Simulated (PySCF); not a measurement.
Cost against size for one kind of job: GIAO PBE0/pcSseg-1 NMR shielding, non-relativistic, gas phase in PySCF; work: shieldings, ring-centre shieldings, charges and field gradients. Hardware: an Arm Neoverse N1 with one thread, no GPU, on a shared host. Other jobs ran on the host; a repeat could differ by tens of per cent or more. Peak memory is the resident size of the whole Python process, interpreter and libraries included.

```tsv
species (SMILES)	atoms	electrons	basis functions	SCF cycles	wall time	peak memory
N#C[C@@H]1O[C@@H]1OC(F)F	12	68	168	15	40 s	0.74 GiB
O=C[C@@H]1C[C@@H]1[BH2-][PH3+]	17	62	176	14	45 s	0.80 GiB
ClC[SiH]1[SiH2]CC[SiH2]1	18	88	202	13	?	?
C#Cc1c[nH]nc1[CH2][GeH3]	17	90	217	13	?	?
N#[C][GeH2][C@@H]1CC[C@@H]1C#N	17	90	217	13	84 s	0.90 GiB
CC[C@@H]1CC[C@H](Cl)[SiH2]O1	22	88	232	13	98 s	1.1 GiB
```

Q: Estimate the withheld figures.

A: `ClC[SiH]1[SiH2]CC[SiH2]1`: 67 s, 0.90 GiB; `C#Cc1c[nH]nc1[CH2][GeH3]`: 74 s, 1.1 GiB.

Q: Which species took longest, and how many times the shortest run?

A: `CC[C@@H]1CC[C@H](Cl)[SiH2]O1`, at 98 s: about 2.5 times the shortest (40 s).
